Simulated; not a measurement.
Reactions of CH9BSi2 (`B[SiH](C)[SiH3]`).

Program: an electronic-structure code. Geometries: PBE0-D4/def2-TZVP. ΔE: electronic, gas phase. CBS: MP2 limit from def2 TZ/QZ plus the TZ coupled-cluster correction, frozen cores. This one scheme is used for every species. Functionals use def2-TZVPP. For As, Se outer-core shells are correlated without core-valence functions, which leaves a few kJ/mol of doubt a bond. Scalar relativity is left out up to krypton. Each species was taken in one conformer, which may not be the lowest. Close contacts that the SMILES don't draw, and that count in the energies: Cl···B 2.08 Å in `BC(C)(F)Cl`.

```tsv
reaction	CCSD(T)/CBS(def2) (eV)
`B[SiH](C)[SiH3]` + `C=N` → `B[SiH](C)N=C` + SiH₄	-0.32
`B[SiH](C)[SiH3]` + H₂Se → `C[SiH]([SiH3])[SeH]` + BH₃	?
`B[SiH](C)[SiH3]` + `CC(N)S` → `CC(S)N[SiH3]` + `B[SiH2]C`	-0.47
`B[SiH](C)[SiH3]` + HCl → `B[SiH]([SiH3])Cl` + CH₄	-1.06
`B[SiH](C)[SiH3]` + `CC(=N)F` → `B[Si](C)(F)[SiH3]` + `CC=N`	-1.61
`B[SiH](C)[SiH3]` → `C[SiH2]B[SiH3]`	?
`B[SiH](C)[SiH3]` + H₂O → `B[SiH](O)[SiH3]` + CH₄	-0.85
`B[SiH](C)[SiH3]` + `COC(C)(F)Cl` → `CO[SiH](C)[SiH3]` + `BC(C)(F)Cl`	?
`B[SiH](C)[SiH3]` + `CC[SiH2]O` → `CC[SiH2]O[SiH3]` + `B[SiH2]C`	-1.01
`B[SiH](C)[SiH3]` + arsine → `C[SiH]([SiH3])[AsH2]` + BH₃	-0.51
```

Question: Fill in the missing values. (An estimate is asked.)

Answer: the program gave: `B[SiH](C)[SiH3]` + H₂Se → `C[SiH]([SiH3])[SeH]` + BH₃: -0.84 eV; `B[SiH](C)[SiH3]` → `C[SiH2]B[SiH3]`: +0.17 eV; `B[SiH](C)[SiH3]` + `COC(C)(F)Cl` → `CO[SiH](C)[SiH3]` + `BC(C)(F)Cl`: -1.58 eV.

Largest T1 diagnostic: 0.014, for `B[SiH](O)[SiH3]`.

Wall times of runs on species here (2 to 15 atoms): PBE0-D4/def2-TZVPP single point (26 runs), 0.2 to 17 s each on 2 to 4 threads, plus one NVIDIA H100 GPU for 2 of the runs; CCSD(T)/def2-TZVPP single point (26 runs), 0.25 s to 9 min each on 2 to 4 threads, plus one NVIDIA H100 GPU for 2 of the runs. They ran on various AMD EPYC, Arm Neoverse and Intel Xeon processors (where recorded). Some hosts and some GPUs were shared, and the program was a development build.
